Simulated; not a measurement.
Steps of a relaxation of `N[SiH2]C(F)S` with RKS PBE0-D4/def2-TZVP.

```sh
$ dft run in.yaml --threads 4 --pin off --events-out ev --progress --plain --max-ram 10444MiB
```

```yaml
crystal:
  periodic: [false, false, false]
  atoms:
    - {symbol: N, position_ang: [0.327880, 1.377564, 0.665785]}
    - {symbol: Si, position_ang: [-0.879258, 0.191960, 0.208204]}
    - {symbol: C, position_ang: [0.088876, -1.328035, -0.448349]}
    - {symbol: F, position_ang: [0.640998, -1.983206, 0.669052]}
    - {symbol: S, position_ang: [1.343782, -0.794017, -1.641519]}
    - {symbol: H, position_ang: [0.814033, 1.267506, 1.559889]}
    - {symbol: H, position_ang: [0.135221, 2.365580, 0.487152]}
    - {symbol: H, position_ang: [-1.719074, 0.806440, -0.873871]}
    - {symbol: H, position_ang: [-1.750632, -0.273987, 1.346615]}
    - {symbol: H, position_ang: [-0.555346, -2.055690, -0.990195]}
    - {symbol: H, position_ang: [1.618921, 0.368885, -0.962363]}
basis:
  gaussian: {orbitals: def2-TZVP}
hamiltonian: {xc: pbe0, dispersion: d4}
relax: {f_tol: 0.005, max_steps: 150}
```

Positions (Å) and forces (eV/Å) along the path, 12 of 18 steps:

```xyz
11
step=1 energy=-24045.5217 eV
N     0.328    1.378    0.666   -0.306    0.102    0.316
Si   -0.879    0.192    0.208    0.301    0.315    0.099
C     0.089   -1.328   -0.448   -0.159   -0.030   -0.267
F     0.641   -1.983    0.669   -0.094    0.112   -0.418
S     1.344   -0.794   -1.642   -0.242    0.272    0.753
H     0.814    1.268    1.560   -0.325    0.066   -0.560
H     0.135    2.366    0.487    0.095   -0.635    0.112
H    -1.719    0.806   -0.874    0.198   -0.170    0.208
H    -1.751   -0.274    1.347    0.214    0.094   -0.253
H    -0.555   -2.056   -0.990    0.376    0.340    0.364
H     1.619    0.369   -0.962   -0.058   -0.464   -0.355
11
step=4 energy=-24045.5881 eV
N     0.291    1.395    0.711   -0.054   -0.016    0.017
Si   -0.851    0.206    0.218    0.003    0.011    0.005
C     0.091   -1.304   -0.445    0.009   -0.006   -0.005
F     0.654   -1.989    0.637    0.010   -0.005    0.016
S     1.317   -0.837   -1.653    0.001    0.001   -0.009
H     0.756    1.299    1.600    0.022    0.012   -0.004
H     0.104    2.363    0.507    0.025    0.001   -0.013
H    -1.671    0.785   -0.872   -0.001    0.007   -0.014
H    -1.723   -0.282    1.321   -0.005   -0.013    0.008
H    -0.574   -2.006   -0.956   -0.032   -0.015   -0.007
H     1.673    0.312   -1.048    0.021    0.023    0.005
11
step=5 energy=-24045.5891 eV
N     0.282    1.397    0.721   -0.035    0.015    0.017
Si   -0.852    0.205    0.222   -0.008    0.000   -0.003
C     0.091   -1.302   -0.445   -0.022   -0.012    0.014
F     0.658   -1.991    0.634    0.001   -0.003    0.008
S     1.313   -0.837   -1.657    0.023    0.007   -0.034
H     0.753    1.307    1.607    0.004    0.014   -0.018
H     0.113    2.364    0.495    0.025   -0.031    0.002
H    -1.669    0.784   -0.873    0.003    0.003    0.005
H    -1.726   -0.291    1.321    0.008    0.003   -0.003
H    -0.579   -2.003   -0.954    0.003    0.001    0.001
H     1.684    0.309   -1.052   -0.004    0.004    0.012
11
step=7 energy=-24045.5901 eV
N     0.266    1.396    0.735   -0.003    0.079   -0.015
Si   -0.856    0.201    0.228   -0.009   -0.001    0.002
C     0.088   -1.304   -0.448   -0.014   -0.008    0.013
F     0.658   -1.997    0.626   -0.007    0.002   -0.010
S     1.310   -0.824   -1.657    0.013    0.003   -0.010
H     0.747    1.325    1.617   -0.011   -0.002   -0.007
H     0.148    2.356    0.454    0.012   -0.078    0.019
H    -1.673    0.782   -0.865    0.001   -0.002    0.005
H    -1.725   -0.302    1.327    0.011    0.004   -0.001
H    -0.581   -2.002   -0.962    0.015    0.010    0.003
H     1.684    0.312   -1.035   -0.007   -0.007    0.002
11
step=8 energy=-24045.5903 eV
N     0.267    1.399    0.732   -0.030   -0.005   -0.021
Si   -0.853    0.200    0.231   -0.006   -0.018   -0.007
C     0.087   -1.304   -0.451   -0.025    0.003    0.000
F     0.645   -2.006    0.622    0.008   -0.008   -0.008
S     1.316   -0.823   -1.651    0.018    0.004   -0.012
H     0.735    1.340    1.621    0.018   -0.001    0.031
H     0.155    2.353    0.434    0.004    0.003   -0.001
H    -1.680    0.781   -0.856   -0.002   -0.007    0.004
H    -1.708   -0.314    1.335    0.002    0.028    0.005
H    -0.583   -1.995   -0.974    0.011    0.006    0.007
H     1.685    0.312   -1.024    0.001   -0.004    0.002
11
step=9 energy=-24045.5907 eV
N     0.262    1.399    0.734   -0.011    0.028   -0.023
Si   -0.855    0.197    0.235    0.002    0.002   -0.007
C     0.085   -1.304   -0.456   -0.015   -0.014    0.001
F     0.639   -2.017    0.612    0.008   -0.006   -0.005
S     1.321   -0.817   -1.649   -0.005    0.011    0.009
H     0.724    1.353    1.626    0.009    0.001    0.022
H     0.168    2.347    0.410    0.007   -0.013    0.008
H    -1.689    0.774   -0.847   -0.004   -0.008   -0.002
H    -1.700   -0.310    1.350    0.003    0.002   -0.004
H    -0.584   -1.989   -0.986    0.002    0.001    0.001
H     1.693    0.309   -1.008    0.004   -0.004   -0.002
11
step=11 energy=-24045.5911 eV
N     0.257    1.405    0.735   -0.004    0.049   -0.012
Si   -0.852    0.193    0.243    0.003    0.005    0.001
C     0.081   -1.305   -0.463    0.011   -0.011    0.016
F     0.631   -2.040    0.593   -0.005    0.007   -0.017
S     1.321   -0.805   -1.646   -0.003    0.009    0.010
H     0.700    1.384    1.639   -0.011    0.004   -0.016
H     0.191    2.340    0.370    0.011   -0.050    0.027
H    -1.700    0.759   -0.835    0.000   -0.003    0.000
H    -1.680   -0.312    1.370    0.002   -0.001   -0.003
H    -0.590   -1.978   -1.006   -0.001    0.002    0.000
H     1.706    0.303   -0.981   -0.004   -0.011   -0.006
11
step=12 energy=-24045.5912 eV
N     0.258    1.407    0.736   -0.003    0.004    0.009
Si   -0.850    0.193    0.244    0.000    0.000    0.003
C     0.081   -1.306   -0.464    0.001   -0.013    0.011
F     0.629   -2.049    0.586   -0.007    0.011   -0.014
S     1.321   -0.804   -1.646    0.004    0.009    0.005
H     0.687    1.395    1.646   -0.007    0.002   -0.018
H     0.197    2.339    0.361    0.007   -0.008    0.006
H    -1.703    0.753   -0.832    0.002   -0.002    0.000
H    -1.672   -0.312    1.376    0.001    0.001    0.000
H    -0.594   -1.973   -1.011    0.001    0.002    0.002
H     1.711    0.299   -0.976    0.000   -0.006   -0.005
11
step=13 energy=-24045.5913 eV
N     0.256    1.408    0.736   -0.006    0.008    0.009
Si   -0.850    0.192    0.247    0.008    0.001   -0.002
C     0.080   -1.306   -0.466    0.000   -0.009    0.009
F     0.627   -2.054    0.581   -0.004    0.007   -0.007
S     1.321   -0.800   -1.646    0.003    0.004    0.001
H     0.678    1.404    1.649   -0.005    0.003   -0.015
H     0.206    2.335    0.350    0.005   -0.011    0.008
H    -1.706    0.748   -0.830   -0.002    0.000    0.002
H    -1.667   -0.313    1.382    0.000    0.001   -0.001
H    -0.596   -1.969   -1.015    0.003    0.002   -0.001
H     1.715    0.297   -0.969   -0.003   -0.005   -0.003
11
step=14 energy=-24045.5913 eV
N     0.253    1.409    0.738   -0.006    0.023   -0.003
Si   -0.849    0.191    0.249    0.005    0.005    0.002
C     0.080   -1.306   -0.467   -0.002   -0.004   -0.002
F     0.625   -2.059    0.576   -0.001    0.002    0.001
S     1.321   -0.797   -1.645    0.000    0.004    0.002
H     0.669    1.412    1.654   -0.003    0.002   -0.012
H     0.216    2.332    0.338    0.004   -0.027    0.015
H    -1.710    0.745   -0.826    0.000   -0.001   -0.001
H    -1.662   -0.313    1.387    0.001   -0.001   -0.001
H    -0.597   -1.966   -1.020    0.001    0.000    0.000
H     1.717    0.296   -0.963    0.000   -0.004   -0.002
11
step=17 energy=-24045.5913 eV rejected
N     0.248    1.411    0.741    0.002    0.001    0.002
Si   -0.850    0.191    0.249   -0.006    0.010    0.003
C     0.080   -1.305   -0.467    0.005   -0.012   -0.004
F     0.626   -2.059    0.575   -0.003    0.004   -0.002
S     1.320   -0.796   -1.646    0.000    0.002    0.002
H     0.667    1.415    1.655    0.000    0.001    0.000
H     0.224    2.329    0.332    0.000    0.001    0.001
H    -1.712    0.744   -0.825    0.002   -0.005    0.002
H    -1.660   -0.316    1.388    0.000    0.000    0.000
H    -0.597   -1.965   -1.021    0.000   -0.001   -0.001
H     1.720    0.295   -0.962    0.000   -0.001   -0.001
11
step=18 energy=-24045.5913 eV
N     0.249    1.411    0.740   -0.001    0.001   -0.001
Si   -0.850    0.191    0.249   -0.001    0.000    0.000
C     0.079   -1.306   -0.468   -0.002    0.000    0.000
F     0.625   -2.059    0.575    0.000   -0.001    0.000
S     1.321   -0.796   -1.645    0.001    0.000    0.000
H     0.668    1.415    1.655    0.000    0.001    0.000
H     0.223    2.329    0.333    0.001   -0.001    0.001
H    -1.711    0.743   -0.825    0.000    0.001    0.000
H    -1.660   -0.315    1.389    0.000    0.000    0.000
H    -0.597   -1.965   -1.022    0.000    0.000    0.001
H     1.720    0.295   -0.961    0.000    0.000    0.000
```

Run time 34 s (4 threads of an Intel Xeon 6975P-C on a shared host); peak host memory 0.6 GiB.
